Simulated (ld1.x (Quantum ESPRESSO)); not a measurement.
## How hard is this Li TM potential?

lithium (Li), norm-conserving Troullier–Martins (Kleinman–Bylander form), made with ld1.x (Quantum ESPRESSO) 7.5 (PBE, non-relativistic). Core none, reference 1s2 2s1 2p0. Waves: 1s (bound): rc 0.45 bohr; 2p (bound, empty): rc 4.20 bohr. Local part: all-electron potential smoothed inside 3.60 bohr (lloc = -1). Core correction: none.

Occupied shells without a wave of their own: 2s. They enter only through the test configuration that unscreens the potential.

The pseudo-atom Hamiltonian at the reference potential is diagonalised in spherical Bessel functions j_l(qr) that vanish at 20 bohr, with q² up to the cutoff. All-electron valence levels (Ry): 1s -3.8109, 2s -0.2112, 2p -0.0801.

Question: How do the lowest levels (Ry) of each channel move with the cutoff, and are there ghosts?

Answer:

```csv
cutoff (Ry),s #1,s #2,s #3,p #1,d #1,d #2,f #1,f #2,Σ f·Δε (mRy)
8,-1.0702,-0.1048,0.0316,-0.0801,0.0440,0.1359,0.0982,0.2207,5551.4
18,-1.8205,-0.1412,0.0209,-0.0801,0.0440,0.1359,0.0982,0.2207,4014.5
35,-2.5681,-0.1600,0.0163,-0.0801,0.0440,0.1359,0.0982,0.2207,2500.5
55,-3.0857,-0.1686,0.0143,-0.0801,0.0440,0.1359,0.0982,0.2207,1456.6
90,-3.4778,-0.1737,0.0132,-0.0801,0.0440,0.1359,0.0982,0.2207,667.4
140,-3.6936,-0.1762,0.0126,-0.0801,0.0440,0.1359,0.0982,0.2207,233.4
230,-3.7934,-0.1772,0.0124,-0.0801,0.0440,0.1359,0.0982,0.2207,32.7
400,-3.8097,-0.1774,0.0124,-0.0801,0.0440,0.1359,0.0982,0.2207,0.0
```

Result: no extra level below or beside the all-electron valence levels (s, p, d, f tested); 10 mRy is reached at 300 Ry and 1 mRy at over 300 Ry.

The potential misses its own reference levels by up to 0.5 eV. Its largest configuration-test error is +752 meV.

Cost: the calculation behind this took 0.63 s of wall time on one thread (processor not recorded).
